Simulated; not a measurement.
Reactions of C2H7SSb, SMILES `[CH3][SbH][CH2]S`.

Computed with an electronic-structure code on PBE0-D4/def2-TZVP structures; ΔE is electronic, products minus reactants. CCSD(T)/CBS is the MP2 limit (def2-TZVPP, def2-QZVPP) plus CCSD(T) − MP2 in def2-TZVPP, frozen cores. This one scheme is used for every species. DFT in def2-TZVPP. B3LYP here is the variant with VWN-RPA as its local correlation; programs differ in this. def2 core potentials past Kr. For Br, In, Sb outer-core shells are correlated without core-valence functions, which leaves a few kJ/mol of doubt a bond. Scalar relativity is left out up to krypton. One conformer a species, not always the lowest.

```tsv
reaction	B3LYP-D4 (eV)	ωB97M-V (eV)	CCSD/CBS(def2) (eV)
`[CH3][SbH][CH2]S` + H₂ → `[CH3][SbH][CH3]` + H₂S	-0.75	-0.78	-0.81
`[CH3][SbH][CH2]S` + NH₃ → `[CH3][SbH][NH2]` + CH₃SH	-0.06	-0.06	-0.04
`[CH3][SbH][CH2]S` + `[CH3][In]([Cl])[Cl]` → `S[CH2][SbH2]` + `C[CH2][In]([Cl])[Cl]`	0.38	0.39	0.40
`[CH3][SbH][CH2]S` + H₂ → `[CH3][SbH2]` + CH₃SH	-0.43	-0.45	-0.43
`[CH3][SbH][CH2]S` + H₂ → `S[CH2][SbH2]` + CH₄	-0.46	-0.46	-0.45
`[CH3][SbH][CH2]S` + NH₃ → `[CH3][SbH][CH2]N` + H₂S	0.32	0.35	0.37
`[CH3][SbH][CH2]S` + H₂O → `[CH3][SbH][OH]` + CH₃SH	-0.31	-0.30	-0.25
`[CH3][SbH][CH2]S` + H₂S → `[CH3][SbH][SH]` + CH₃SH	-0.77	-0.74	-0.72
`[CH3][SbH][CH2]S` + `[OH][Al]([F])[Br]` → `C[O][Al]([F])[Br]` + `S[CH2][SbH2]`	0.81	0.85	0.91
```

Give the CCSD(T)/CBS values in the same order. (An estimate is asked.)

The calculation gave: -0.74, 0.00, 0.42, -0.34, -0.38, 0.39, -0.21, -0.69, 0.94 eV.

Largest T1 diagnostic: 0.013, for `[CH3][SbH][OH]`.

Wall-clock times of runs on species here (2 to 12 atoms): PBE0-D4/def2-TZVPP single point (18 runs), 0.05 to 12 s each on 2 to 4 threads; PBE0-D4/def2-TZVP vibrational analysis (16 runs), 0.15 s to 2.2 min each on 2 to 4 threads, plus one NVIDIA H100 GPU for one of the runs. They ran on various AMD EPYC, Arm Neoverse and Intel Xeon processors (where recorded). Some hosts and some GPUs were shared with other jobs. The program was a development build.
